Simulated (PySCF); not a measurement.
PySCF was given this input:
```python
from pyscf import gto, scf, ci

mol = gto.M(
    atom='''
O     0.00000000    0.31146300    1.00926000
C     0.00000000    0.31146300   -0.21085500
H     0.00000000   -0.62292700   -0.79840500
''',
    basis='cc-pvtz',
    charge=-1,
    verbose=4,
    max_memory=1800,
)

mf = scf.RHF(mol)
mf.kernel()

myci = ci.CISD(mf, frozen=2)
myci.kernel()
print('E(CISD) = %.10f' % myci.e_tot)
```

The molecule is the formyl anion, HCO⁻, as a closed-shell singlet, held at the geometry of formaldehyde with one hydrogen removed and not relaxed. cc-pVTZ has no diffuse functions, so the anion's empty levels lie too high, and the HOMO-LUMO gap reflects the basis rather than the molecule.

Task: What does this run give for the nuclear repulsion energy, SCF-reference HOMO-LUMO gap, number of basis functions, SCF-reference HOMO energy, SCF-reference Mulliken (on the basis functions themselves) charges in atom order, total energy?

Result: 
```json
{
  "nuclear_repulsion_energy": "25.7751 Eh",
  "SCF-reference HOMO-LUMO gap": "10.63 eV",
  "number_of_basis_functions": "74",
  "SCF-reference HOMO energy": "-0.02 eV",
  "SCF-reference Mulliken (on the basis functions themselves) charges in atom order": "O1 -0.50, C2 -0.34, H3 -0.16",
  "total_energy": "-113.6099 Eh"
}
```
